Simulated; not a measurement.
`O[SiH](Cl)O[SiH2]Cl` + `CC1=CN1` → `O[SiH](Cl)C1=CN1` + `CO[SiH2]Cl`  (formal exchange of groups at the Si–O bond)

Calculated with an electronic-structure code (gas phase, PBE0-D4/def2-TZVP geometries, no zero-point term in ΔE). CCSD(T)/CBS adds triple-zeta CCSD(T) − MP2 to the extrapolated MP2 energy (def2 sets, frozen cores). DFT in def2-TZVPP. B3LYP here is the variant with VWN-RPA as its local correlation; programs differ in this. One conformer a species, not always the lowest.

```tsv
level	ΔE (kcal/mol)
PBE0-D4	42.5
B3LYP-D4	42.6
ωB97X-V	42.9
B2PLYP	42.4
PBE	39.6
CCSD/def2-TZVPP	43.5
HF/CBS(def2)	45.3
CCSD/CBS(def2)	44.2
```

(1) What does CCSD(T)/CBS give? (An estimate is asked.)

Largest T1 diagnostic among the species: 0.012.

Answers

(1) The calculation gave: +43.4 kcal/mol. The listed levels differ from it by -0.9, -0.8, -0.5, -1.0, -3.8, 0.1, 1.9, 0.8 kcal/mol.

From PBE to PBE0 (25 % exact exchange), in def2-TZVPP and without D4, ΔE moves by +2.3 kcal/mol. In def2-TZVPP, CCSD(T) changes the Hartree–Fock value by −2.2 kcal/mol (the triples alone add −0.7 kcal/mol) and MP2 changes it by −1.0 kcal/mol.

CCSD(T)/CBS has its own doubt, a few kJ/mol and more with outer-core shells, so smaller differences from it don't rank the levels.

Wall-clock times of runs on species here: PBE0-D4/def2-TZVP vibrational analysis (2 runs), 2 to 4.6 min each. They ran on 2 threads of Intel Xeon at 2.5 GHz (where recorded). Some shared hosts; development build.
